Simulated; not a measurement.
`COBBr` + HCl → `COBCl` + HBr at 400 K and 1 bar (ligand exchange at a B–Br bond).

Isolated molecules relaxed with PBE0-D4/def2-TZVP; ΔE leaves out vibrations. CCSD(T)/CBS adds triple-zeta CCSD(T) − MP2 to the extrapolated MP2 energy (def2 sets, frozen cores). This one scheme is used for every species. For Br outer-core shells are correlated without core-valence functions, which leaves a few kJ/mol of doubt a bond. Scalar relativity is left out up to krypton. Each species was taken in one conformer, which may not be the lowest.

```tsv
species	CCSD(T)/CBS energy (Eh)	H − E (kJ/mol)	S (J/(mol·K))
`COBBr`	-2713.81497	172.9	338.6
HCl	-460.38127	29.6	195.4
`COBCl`	-600.27977	173.7	326.3
HBr	-2573.91920	27.6	207.2
```

H − E and S are ideal-gas, rigid-rotor, harmonic terms from PBE0-D4/def2-TZVP, for one conformer and one mirror image of each species. 1 Eh = 2625.50 kJ/mol, R = 8.31446 J/(mol·K).

By hand: ΔE, ΔH, ΔS and ΔG.

ΔE = (-600.27977) + (-2573.91920) − (-2713.81497) − (-460.38127) = -0.00273 Eh = -7.2 kJ/mol. Δ(H − E) = 173.7 + 27.6 − 172.9 − 29.6 = -1.2, so ΔH = -8.4 kJ/mol. ΔS = 326.3 + 207.2 − 338.6 − 195.4 = -0.5 J/(mol·K). ΔG = -8.4 − 400 × (-0.5)/1000 = -8.2 kJ/mol.

By hand: the equilibrium constant, and the temperature at which ΔG would vanish if ΔH and ΔS stayed fixed.

log₁₀ K = −ΔG/(RT ln 10) = 1.1. ΔG = 0 at ΔH/ΔS = 16800 K, far beyond where these terms or the molecules hold.

The number of gas molecules stays the same, so ΔS is small and ΔH decides. A doubt of 5 kJ/mol in ΔE shifts log₁₀ K by 0.7 here. Other conformers and mirror images would add mixing entropy, several J/(mol·K) or more a flexible species. These are equilibria of isolated gas molecules and say nothing of rates. Largest T1 diagnostic: 0.012 (customary marks: 0.02 for closed shells, 0.045 for open ones).

Wall times of runs on species here (2 to 8 atoms): PBE0-D4/def2-TZVP relaxation (4 runs), 0.65 to 19 s each; PBE0-D4/def2-TZVP vibrational analysis (4 runs), 1.5 to 84 s each. They ran on 2 threads of AMD EPYC 7R13 (where recorded). Some hosts were shared, so the times are rough. The program was a development build.
